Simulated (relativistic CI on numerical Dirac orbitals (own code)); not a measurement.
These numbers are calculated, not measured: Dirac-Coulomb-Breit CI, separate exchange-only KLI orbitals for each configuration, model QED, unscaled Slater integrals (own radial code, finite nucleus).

Configurations in the expansion (outside the closed core 1s2): 2s, 2p, 3s, 3p, 3d, 4s, 4p, 4d, 4f, 5s, 5p, 5d, 5f, 5g, 6s, 6p, 6d. Levels of other configurations are missing.

At this charge energies of transitions that change n are usually good to better than 1 %, and those within a shell (Δn = 0) to a few per cent.

Outline of the computed level scheme of Hs CVI. Lowest level of each configuration: 2s ²S1/2 at 0.0 eV; 2p ²P°1/2 at 328.7 eV; 3s ²S1/2 at 28805.4 eV; 3p ²P°1/2 at 28881.1 eV; 3d ²D3/2 at 31744.1 eV; 4s ²S1/2 at 38398.4 eV; 4p ²P°1/2 at 38426.8 eV; 4d ²D3/2 at 39612.3 eV; 4f ²F°5/2 at 39881.4 eV.

Some strong electric-dipole decays among the lowest 15 levels: 3d ²D3/2 → 2p ²P°1/2 (8.6e+15 s⁻¹); 3d ²D5/2 → 2p ²P°3/2 (7.9e+15 s⁻¹); 3p ²P°1/2 → 2s ²S1/2 (4.9e+15 s⁻¹); 4d ²D3/2 → 2p ²P°1/2 (3.3e+15 s⁻¹); 4d ²D5/2 → 2p ²P°3/2 (2.6e+15 s⁻¹); 4p ²P°1/2 → 2s ²S1/2 (1.9e+15 s⁻¹); 3s ²S1/2 → 2p ²P°3/2 (1.9e+15 s⁻¹); 4f ²F°5/2 → 3d ²D3/2 (1.7e+15 s⁻¹).

Time and hardware: the run behind this took 1.3 s of wall time on one thread (processor not recorded).
